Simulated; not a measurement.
C3H8BO, SMILES `[BH]OC(C)C` radical. Total charge 0; spin multiplicity 2.

```xyz
13

B    -0.018   -1.206    2.096
O    -0.215   -0.202    1.263
C     0.139   -0.242   -0.133
C    -1.129   -0.099   -0.941
C     1.136    0.862   -0.392
H    -0.329   -1.134    3.254
H     0.600   -1.217   -0.329
H    -0.900   -0.121   -2.008
H    -1.622    0.848   -0.711
H    -1.823   -0.913   -0.720
H     0.699    1.834   -0.151
H     2.033    0.725    0.215
H     1.429    0.865   -1.444
```

What are the harmonic wavenumbers in cm⁻¹ at PBE0-D4/def2-TZVP (finite differences of forces, unscaled)? (Estimate.)

Computed: 59, 221, 245, 303, 352, 392, 495, 542, 784, 929, 933, 951, 995, 1147, 1173, 1200, 1363, 1370, 1405, 1410, 1425, 1473, 1476, 1485, 1500, 2573, 3042, 3054, 3057, 3133, 3138, 3139, 3141.

Is this a minimum?

Yes, all 33 modes are real.

Give the ideal-gas thermochemistry at 298.15 K and 1 bar (rigid rotor, harmonic oscillator; point group Cs, symmetry number 1).

Zero-point energy 286.5 kJ/mol; H(298) − E = 306.2 kJ/mol; entropy 333.1 J/(mol·K), of which translation 162.0, rotation 107.0, vibration 58.3, electronic 5.8; G(298) − E = 206.9 kJ/mol. Modes under 100 cm⁻¹ are hindered rotations or soft bends, so the harmonic entropy is rough.

And at 400, 500, 600, 800 and 1000 K?


| T (K) | H − E (kJ/mol) | S (J/mol/K) | G − E (kJ/mol) |
| --- | --- | --- | --- |
| 400 | 318.0 | 366.9 | 171.3 |
| 500 | 332.0 | 398.0 | 133.0 |
| 600 | 348.1 | 427.3 | 91.7 |
| 800 | 385.4 | 480.7 | 0.8 |
| 1000 | 428.0 | 528.2 | -100.2 |

Rotational constants (cm⁻¹)?

0.2651, 0.1386, 0.1013.

Wall-clock times of runs on this molecule (13 atoms): PBE0-D4/def2-TZVP relaxation, 6.5 s; PBE0-D4/def2-TZVP vibrational analysis, 1.8 min. They ran on one NVIDIA H100 GPU, with 2 threads of AMD EPYC 7R13. The hosts and some GPUs were shared, and the program was a development build.
